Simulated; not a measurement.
Consider the redistribution: `C=[N][SnH2][CH3]` + `OC1=N[SiH]1O` → `C=[N][SnH]([CH3])[OH]` + `O[SiH]1C=N1`.

Gas-phase electronic energies from the program, PBE0-D4/def2-TZVP geometries. CBS: MP2 limit from def2 TZ/QZ plus the TZ coupled-cluster correction, frozen cores. Functionals use def2-TZVPP. def2 core potentials past Kr. For Sn outer-core shells are correlated without core-valence functions, which leaves a few kJ/mol of doubt a bond. Each species was taken in one conformer, which may not be the lowest.

`C=[N][SnH2][CH3]`:

Z-matrix (Å, degrees):
```
Sn
N 1 2.059
C 1 2.131 2 106.3
H 1 1.720 2 107.7 3 121.0
H 1 1.708 2 106.7 3 -119.6
C 2 1.257 1 119.5 3 -122.1
H 3 1.090 1 109.7 2 63.8
H 3 1.090 1 109.2 2 -55.7
H 3 1.090 1 110.5 2 -175.8
H 6 1.104 2 125.7 1 -0.7
H 6 1.100 2 119.7 1 179.3
```

`OC1=N[SiH]1O`:

Z-matrix (Å, degrees):
```
Si
O 1 1.627
C 1 1.764 2 126.2
N 1 1.750 2 122.7 3 -52.8
H 1 1.469 2 105.6 3 160.1
H 2 0.960 1 118.0 3 21.5
O 3 1.320 1 163.4 2 73.6
H 7 0.973 3 107.2 1 -174.4
```

`C=[N][SnH]([CH3])[OH]`:

Cartesian coordinates in Å:
```
C -2.348 0.551 0.150
N -1.262 0.915 0.673
Sn 0.495 0.567 -0.330
C 1.750 -0.609 0.924
O 0.044 -0.435 -1.974
H -3.292 0.730 0.684
H -2.449 0.053 -0.827
H 1.126 2.049 -0.881
H 1.965 -0.061 1.841
H 1.241 -1.538 1.180
H 2.686 -0.837 0.414
H 0.044 -1.386 -1.854
```

`O[SiH]1C=N1`:

```xyz
7

O    -1.696    0.165   -0.485
Si   -0.135    0.547   -0.212
C     1.150   -0.587    0.204
N     0.706    0.028    1.250
H    -2.017   -0.683   -0.172
H     0.073    1.892   -0.758
H     1.919   -1.362    0.174
```

```csv
level,ΔE (kcal/mol)
r2SCAN-D4,-5.3
CCSD(T)/def2-TZVPP,-7.6
```

Task: What does CCSD(T)/CBS give? (Estimate.)

Result: Computed: -9.9 kcal/mol. The listed levels differ from it by 4.6, 2.3 kcal/mol.

Largest T1 diagnostic among the species: 0.014.

In def2-TZVPP, CCSD(T) changes the Hartree–Fock value by −0.7 kcal/mol (the triples alone add +0.0 kcal/mol) and MP2 changes it by −1.1 kcal/mol.

CCSD(T)/CBS has its own doubt, a few kJ/mol and more with outer-core shells, so smaller differences from it don't rank the levels.

Wall-clock times of runs on species here (7 to 12 atoms): PBE0-D4/def2-TZVPP single point (4 runs), 2.3 to 6 s each on 2 to 4 threads; r2SCAN-D4/def2-TZVPP single point (4 runs), 3.5 to 7.5 s each on 2 to 4 threads; PBE0-D4/def2-TZVP relaxation (4 runs), 22 s to 1.7 min each on 2 to 4 threads; PBE0-D4/def2-TZVP vibrational analysis (2 runs), 75 s to 1.7 min each on 2 threads; CCSD(T)/def2-TZVPP single point (4 runs), 37 s to 10 min each on 2 to 4 threads. They ran on various AMD EPYC and Arm Neoverse processors. The hosts were shared, so the times are rough. The program was a development build.
